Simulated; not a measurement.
The numbers below are computed, except where a source is named.
Neutral dubnium, 105 electrons, occupied as [Rn] 5f14 6d3 7s2 (the NIST ground configuration). Code: a radial shooting solver on a logarithmic mesh with Libxc functionals. Model: scalar-relativistic Kohn-Sham, PBE, spin-unpolarised, spherical densities, finite nucleus; Fermi nuclear charge, rms radius 5.96 fm (estimated from 0.836 A^(1/3) + 0.57 fm). Some entries of the table are withheld. Estimate them.

| orbital | occ. | eigenvalue (hartree) | <r> (bohr) |
|---|---|---|---|
| 1s | 2 | -5939.744 | 0.01105 |
| 2s | 2 | -1172.272 | 0.04635 |
| 2p | 6 | -918.8367 | 0.04520 |
| 3s | 2 | (1) | 0.1202 |
| 3p | 6 | -239.7543 | 0.1279 |
| 3d | 10 | -192.3264 | 0.1173 |
| 4s | 2 | -84.48352 | 0.2572 |
| 4p | 6 | (2) | 0.2835 |
| 4d | 10 | -44.21028 | 0.2927 |
| 4f | 14 | -26.53375 | 0.2805 |
| 5s | 2 | -20.23871 | (3) |
| 5p | 6 | -13.01063 | 0.5894 |
| 5d | 10 | -6.66066 | 0.6746 |
| 6s | 2 | -3.07871 | 1.110 |
| 6p | 6 | -1.35605 | 1.414 |
| 5f | 14 | -0.86338 | (4) |
| 7s | 2 | -0.23416 | 3.129 |
| 6d | 3 | -0.10762 | 2.563 |
| 7p | 0 | -0.04411 | 5.276 |

Answer. 
(1) 3s eigenvalue (hartree): -308.1213
(2) 4p eigenvalue (hartree): -62.28774
(3) 5s <r> (bohr): 0.5155
(4) 5f <r> (bohr): 0.8991

Cost: the run behind this took 0.16 s on one thread (processor not recorded).
